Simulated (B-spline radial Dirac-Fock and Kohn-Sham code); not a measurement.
Scattering functions of Bh⁹⁰⁺

System: the Bh⁹⁰⁺ ion in the configuration [Ne] 3s2 3p5 (predicted ground configuration).

Calculated with a radial atomic solver, using relativistic Hartree-Fock (Dirac-Fock) wave functions, averaged over the configuration. f₀ is the Fourier transform of the spherical electron density, S the Waller-Hartree incoherent function, and s = sin θ/λ. The electron scattering factor follows from the Mott-Bethe formula f_e = 0.023934 Å⁻¹·(Z − f₀)/s².

| s (Å⁻¹) | f₀ | S | f_e (Å) |
| --- | --- | --- | --- |
| 0 | 17.000 | 0.000 | – |
| 0.05 | 16.998 | 0.003 | 861.646 |
| 0.1 | 16.991 | 0.011 | 215.428 |
| 0.15 | 16.980 | 0.024 | 95.758 |
| 0.2 | 16.964 | 0.043 | 53.873 |
| 0.25 | 16.944 | 0.067 | 34.487 |
| 0.3 | 16.919 | 0.096 | 23.956 |
| 0.35 | 16.890 | 0.130 | 17.606 |
| 0.4 | 16.856 | 0.170 | 13.484 |
| 0.45 | 16.818 | 0.214 | 10.659 |
| 0.5 | 16.776 | 0.264 | 8.638 |
| 0.6 | 16.679 | 0.376 | 6.005 |
| 0.7 | 16.566 | 0.507 | 4.417 |
| 0.8 | 16.437 | 0.655 | 3.387 |
| 0.9 | 16.293 | 0.819 | 2.680 |
| 1 | 16.134 | 0.997 | 2.175 |
| 1.1 | 15.962 | 1.188 | 1.801 |
| 1.2 | 15.777 | 1.390 | 1.516 |
| 1.4 | 15.372 | 1.824 | 1.119 |
| 1.6 | 14.928 | 2.287 | 0.861 |
| 1.8 | 14.452 | 2.769 | 0.684 |
| 2 | 13.953 | 3.259 | 0.557 |
| 2.5 | 12.654 | 4.470 | 0.361 |
| 3 | 11.369 | 5.600 | 0.254 |
| 3.5 | 10.182 | 6.611 | 0.189 |
| 4 | 9.143 | 7.499 | 0.146 |
| 5 | 7.555 | 8.941 | 0.095 |
| 6 | 6.506 | 10.036 | 0.067 |

f₀ starts at the number of electrons, 17, and has fallen to half at s ≈ 4.40 Å⁻¹. The sum of ⟨r²⟩ over the electrons is 0.1229 bohr². For an ion f_e diverges as s goes to zero, because of the net charge.
